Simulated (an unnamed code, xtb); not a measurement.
One start relaxed at several levels (xtb for GFN2-xTB, else the unnamed code in def2-TZVP; the unnamed code runs restricted): Ge2H10Si2 (intended: SMILES [GeH3][SiH2][SiH2][GeH3]), torsions set: Ge1-Si2-Si3-Ge4 = 180 deg, H5-Ge1-Si2-Si3 = -120 deg, Si2-Si3-Ge4-H12 = -120 deg.

```xyz
14

Ge     2.0925     1.3182    -1.4682
Si    -0.0159     0.4912    -1.0027
Si     0.0153    -0.4909     1.0006
Ge    -2.0932    -1.3178     1.4661
H      2.0132     2.8526    -1.6715
H      3.0392     0.9972    -0.2835
H      2.6318     0.6464    -2.7566
H     -0.3991    -0.4912    -2.0272
H     -0.9832     1.5984    -0.9885
H      0.3897     0.4973     2.0228
H      0.9883    -1.5930     0.9938
H     -2.6302    -0.6501     2.7575
H     -3.0437    -1.0073     0.2818
H     -2.0047    -2.8509     1.6759
```
Charge 0, spin multiplicity 1.

The start has about C2h symmetry, which a relaxation tends to keep; saddle points are then followed down their imaginary modes, and whether a run stops on one can hang on numerical noise. Bonds are judged by distance (1.2 times the sum of covalent radii, 1.32 for bridging hydrogen, 1.5 where pieces are held stiffly; atoms across a flat four-ring of two O, N, S or halogen bridges, and doubly bridged s-block atoms, are not joined).

```csv
level,first stationary point,lowering from it (kcal/mol),final structure,point group,Ge–Si bonds (Å),Si–Si bonds (Å),Ge–H bonds (Å),lowest mode (cm⁻¹),"rough cost (core-s, shared machine)"
GFN2-xTB,"probably a shallow saddle point (27i cm⁻¹, 27i cm⁻¹; another run reaches a lower structure with the same bonds)",0.1,same bonds,Ci,2.338,2.329,1.501,8,-
PBE,"saddle of order 2, 84i, 81i cm⁻¹",1.4,same bonds,C2h,2.394,2.347,1.548 to 1.549,26,700
PBE0,"saddle of order 2, 87i, 83i cm⁻¹",1.5,same bonds,C2h,2.383,2.339,1.538 to 1.539,26,2000
```

GFN2-xTB: Another start of this set ends 0.21 kcal/mol lower at this level (same bonds; that end against this one: another conformation, Ge–Si–Si–Ge torsions 58° against 180°; C2).
